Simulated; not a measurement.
All-electron atom: Pa IV in [Rn] 5f2.

All-electron calculation, scalar-relativistic Kohn-Sham, LDA (Slater exchange, Perdew-Wang correlation), spin-polarised, spherical densities, finite nucleus; open shells are filled with parallel spins first (spin-orbit coupling, left out, can overturn this in heavy ions); Fermi nuclear charge, rms radius 5.6995 fm. Program: a radial shooting solver on a logarithmic mesh with Libxc functionals.

Energy parts (eV):
part                       energy
total                  -739487.32
kinetic                 864450.82
electron-nucleus      -1865790.11
Hartree                 274053.64
exchange-correlation    -12201.67

Orbitals (lengths in bohr, moments of r in powers of bohr):
orbital  occ.  eigenvalue (eV)   <1/r>
1s up       1        -112827.3   120.1
1s down     1        -112827.3   120.1
2s up       1        -21029.95   28.31
2s down     1        -21029.94   28.31
2p up       3        -17560.04   23.81
2p down     3        -17560.04   23.81
3s up       1        -5305.894   10.45
3s down     1        -5305.738   10.45
3p up       3        -4339.389   9.178
3p down     3        -4339.229   9.178
3d up       5        -3482.129   8.529
3d down     5        -3482.002   8.529
4s up       1        -1357.544   4.558
4s down     1        -1357.426   4.557
4p up       3        -1041.415   4.021
4p down     3        -1041.306   4.021
4d up       5        -717.2748   3.632
4d down     5        -717.1569   3.633
4f up       7        -371.6816   3.287
4f down     7        -371.5142   3.287
5s up       1        -316.9164   2.047
5s down     1        -316.3516   2.049
5p up       3        -219.5958   1.767
5p down     3        -218.8573   1.770
5d up       5        -115.9520   1.457
5d down     5        -115.0144   1.459
5f up       2         -24.9671  0.8936
5f down     0         -23.9641  0.8878
6s up       1         -68.6013  0.8772
6s down     1         -67.5456  0.8747
6p up       3         -44.8714  0.7089
6p down     3         -44.0072  0.7045
6d up       0         -22.3254  0.4906
6d down     0         -21.8175  0.4842
6f up       0          -8.7557  0.2542
6f down     0          -8.6345  0.2506
7s up       0         -21.6436  0.3880
7s down     0         -21.3277  0.3847
7p up       0         -15.6956  0.3172
7p down     0         -15.4815  0.3141

The highest occupied level is 5f up at -24.967 eV. The electron density at the nucleus is 6.27e+06 e/bohr^3 (large components only). Spin moment in Bohr magnetons: 2.

Time and hardware: the calculation behind this took 0.19 s on one thread (processor not recorded).
